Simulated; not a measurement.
Saddle point of C₃H₁₂InNSi, singlet (C₃H₁₂InNSi ([CH3][N]([CH3])[In]([CH3])[SiH3]) → CH₃In ([CH3][In]) + C₂H₅N (C=NC) + SiH₄; bonds formed: Si2–H6; bonds broken: In1–Si2, In1–N3, C5–H6), PBE0-D4/def2-TZVP structure:

```xyz
18
angstrom
In -1.3619 -0.0845 0.0426
Si 0.1115 2.2400 1.2425
N 0.7427 -0.7680 -0.4716
C 1.3306 -1.6053 0.5616
C 1.4677 0.2859 -0.7988
H 0.9210 1.4082 0.0695
C -2.7472 -1.1285 -1.3036
H 0.3234 1.5789 2.5589
H 1.1206 3.3534 1.1729
H -1.1751 2.9954 1.2552
H 1.5590 -1.0449 1.4781
H 0.6482 -2.4176 0.8224
H 2.2629 -2.0547 0.2027
H 2.5168 0.3548 -0.5026
H 1.2017 0.8248 -1.7079
H -3.7846 -0.8654 -1.0927
H -2.5156 -0.8642 -2.3390
H -2.6215 -2.2083 -1.1900
```

Energies are electronic, without zero-point energy. Barriers and step energies count from the start structure reached by relaxing down the imaginary mode; all methods use the PBE0-D4 structures, on which another method's saddle can fall below an end. Basis: def2-TZVPP, with def2-QZVPP for the basis limit; cores frozen in the correlated methods. Filled d shells of the heavier atoms are correlated. Core potentials replace the inner electrons of the atoms past krypton. The def2 sets are not built for correlating such inner shells, so the correlated values are less sure here. B3LYP uses VWN-RPA correlation. Extrapolation: Hartree–Fock as exp(−7.88 √X), correlation as X^−2.97.

```tsv
method	barrier (kJ/mol)	step energy (kJ/mol)
SPW92	165.4	143.3
PBE-D4	?	95.8
BLYP-D4	150.6	48.4
r2SCAN-D4	177.5	108.3
B97M-V	184.1	95.3
PBE0-D4	193.8	111.1
B3LYP-D4	?	66.3
r2SCAN0-D4	203.4	115.5
BHLYP-D4	221.8	80.3
CAM-B3LYP-D4	214.7	88.7
wB97X-V	231.9	113.6
wB97M-V	218.5	98.4
B2PLYP	196.5	86.4
PBE-QIDH	218.6	126.5
RPA on PBE	?	87.5
HF	278.9	66.8
MP2	205.5	107.0
CCSD	229.9	95.1
CCSD(T)	212.6	97.9
```

(1) Fill in the withheld barriers. (Judge from chemistry; the value comes from the calculation.)

T1 diagnostic: at most 0.018.

Results:

(1) Computed: PBE-D4 158.8; RPA on PBE 204.5; B3LYP-D4 180.8 kJ/mol. Each is the energy of the saddle less that of the start structure, by the same method.

For comparison, the barrier by CCSD(T) at an estimated basis limit (MP2 extrapolated from triple and quadruple zeta, plus CCSD(T) − MP2 in triple zeta) is 208.6 kJ/mol.

Labels in which every atom is bracketed show which atoms are joined, not bond orders.

For scale, one of the runs: CCSD(T)/def2-TZVPP, 384 basis functions (an equivalent command: `dft run in.yaml --threads 3 --backend cuda`). Hardware: 3 CPU threads and a share of one NVIDIA H100, shared host. Wall time 73 s; peak host memory 1.7 GiB.
